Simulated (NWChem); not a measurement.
|  | SMILES | formula | geometry optimised at |
|---|---|---|---|
| A | [Se](C)Cl | CH3ClSe | PBE0/def2-SVP |
| B | O=C1O[SiH2]O1 | CH2O3Si | PBE-D3(BJ)/def2-SVP |
| C | C=C[Si@@H](C)F | C3H7FSi | PBE0/def2-SVP |
| D | [F][Ga]([Cl])[Cl] | GaCl2F | PBE0/def2-SVP |

### Question
Rank by dipole moment, lowest first, as NWChem gives it at KT2/6-31G*. Flexible species stand in one conformer each, which need not be the lowest.

### Answer
D (0.54 D), C (1.70 D), A (2.47 D), B (4.41 D)
